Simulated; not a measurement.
The numbers below are computed, except where a source is named.
Species: At XLV. Configuration: [Kr] 4d5.

Level of theory: scalar-relativistic Kohn-Sham, BLYP, spin-polarised, spherical densities, finite nucleus; open shells are filled with parallel spins first (spin-orbit coupling, left out, can overturn this in heavy ions); Fermi nuclear charge, rms radius 5.5391 fm (a radial shooting solver on a logarithmic mesh with Libxc functionals).

Energy parts (eV):
total: -587392.98
kinetic: 675447.98
electron-nucleus: -1381882.90
Hartree: 127977.25
exchange-correlation: -8935.31

Orbitals (lengths in bohr, moments of r in powers of bohr):
| orbital | occ. | eigenvalue (eV) | <r> |
|---|---|---|---|
| 1s up | 1 | -97943.34 | 0.01529 |
| 1s down | 1 | -97943.21 | 0.01529 |
| 2s up | 1 | -19464.21 | 0.06430 |
| 2s down | 1 | -19457.54 | 0.06429 |
| 2p up | 3 | -16872.65 | 0.05881 |
| 2p down | 3 | -16867.04 | 0.05880 |
| 3s up | 1 | -6271.388 | 0.1645 |
| 3s down | 1 | -6268.020 | 0.1644 |
| 3p up | 3 | -5532.710 | 0.1665 |
| 3p down | 3 | -5528.966 | 0.1664 |
| 3d up | 5 | -4828.339 | 0.1506 |
| 3d down | 5 | -4822.739 | 0.1506 |
| 4s up | 1 | -2809.727 | 0.3348 |
| 4s down | 1 | -2793.443 | 0.3350 |
| 4p up | 3 | -2540.759 | 0.3485 |
| 4p down | 3 | -2524.748 | 0.3489 |
| 4d up | 5 | -2262.983 | 0.3474 |
| 4d down | 0 | -2246.965 | 0.3478 |

The highest occupied level is 4d up at -2263.0 eV. For comparison, the ionisation energy in NIST's Atomic Spectra Database is 2266 eV (theoretical). In exact Kohn-Sham theory the highest level is minus the ionisation energy, but local and semilocal functionals leave it too shallow, through self-interaction and a potential that decays too fast; potentials with the right tail come closer. The electron density at the nucleus is 3.81e+06 e/bohr^3 (large components only). Summed over all electrons, <r^2> = 2.322 bohr^2, which gives a Langevin (diamagnetic) susceptibility term of -1.84 x 10^-6 cm^3/mol.

Run time: the run behind this took 0.18 s (wall time) on one thread (processor not recorded).
